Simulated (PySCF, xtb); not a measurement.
C2H8FNSi2, SMILES F[C@H]([SiH3])/N=C\[SiH3]. The values are those of a single conformer.

Harmonic wavenumbers (cm⁻¹) from GFN2-xTB in xtb 6.7.1 at its own minimum, in rising order: 53, 100, 133, 165, 191, 237, 314, 407, 515, 537, 549, 566, 648, 685, 733, 744, 762, 767, 777, 805, 812, 823, 869, 1059, 1130, 1261, 1318, 1702, 2231, 2275, 2287, 2298, 2304, 2313, 2915, 2967.

### Question
What does PBE-D3(BJ)/def2-SVP in PySCF give at its own minimum? (Estimate from the structure and the level; the computed values follow.)

### Answer
56, 136, 144, 182, 197, 236, 319, 423, 515, 571, 584, 609, 623, 752, 764, 854, 862, 866, 892, 909, 912, 919, 926, 1049, 1138, 1261, 1317, 1652, 2154, 2173, 2177, 2185, 2194, 2200, 2969, 2994. Paired by order, the mean absolute difference is 52 cm⁻¹ and the zero-point energies are 54.7 and 55.3 kcal/mol.
